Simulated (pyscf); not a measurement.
Single points on ωB97X-D3(BJ)/def2-SVP structures (PySCF, gas phase).

**Question.** PBE/def2-TZVP puts the barrier of `[CH3][Cd][TeH]` + `[SeH2]` -> `[CH3][Cd][SeH]` + `[TeH2]` (four-centre exchange; singlet surface; Cd–Te, H–Se broken, Cd–Se, H–Te formed) at 26.4 kJ/mol and the reaction energy at +14.4 kJ/mol, from the separated reactants. What do r²SCAN/def2-TZVP, B3LYP-D3(BJ)/def2-TZVP, ωB97M-D3(BJ)/def2-TZVP give on the same structures?

**Answer.** r²SCAN: ΔE‡ = 27.3 kJ/mol, ΔE = +14.5 kJ/mol; B3LYP-D3(BJ): ΔE‡ = 35.0 kJ/mol, ΔE = +15.0 kJ/mol; ωB97M-D3(BJ): ΔE‡ = 55.8 kJ/mol, ΔE = +14.1 kJ/mol. PBE's barrier is close to r²SCAN's and lies within 29.4 kJ/mol of the others. Its reaction energy is close to all three. On the reactant side the descent ends in an adduct with a Cd–Se contact (not fully relaxed), 30.4 kJ/mol under the separated species and 67.4 kJ/mol under the saddle at ωB97X-D3(BJ)/def2-TZVP. On the product side the descent ends in an adduct with a Cd–Te contact (not fully relaxed), 34.3 kJ/mol under the separated species and 48.9 kJ/mol under the saddle at ωB97X-D3(BJ)/def2-TZVP. What is counted as formed (Cd–Se) is already present as a longer contact in the reactant adduct; forming that adduct is a step of its own. What is counted as broken (Cd–Te) persists as a longer contact in the product adduct; parting that adduct is a step of its own. At ωB97X-D3(BJ)/def2-TZVP the barrier from the zero used here is 36.9 kJ/mol. One saddle was located; it need not be the lowest between these sides. Elements up to Kr have no core potential and no relativistic terms here. Elements past Kr carry the def2 core potentials, without spin-orbit coupling.
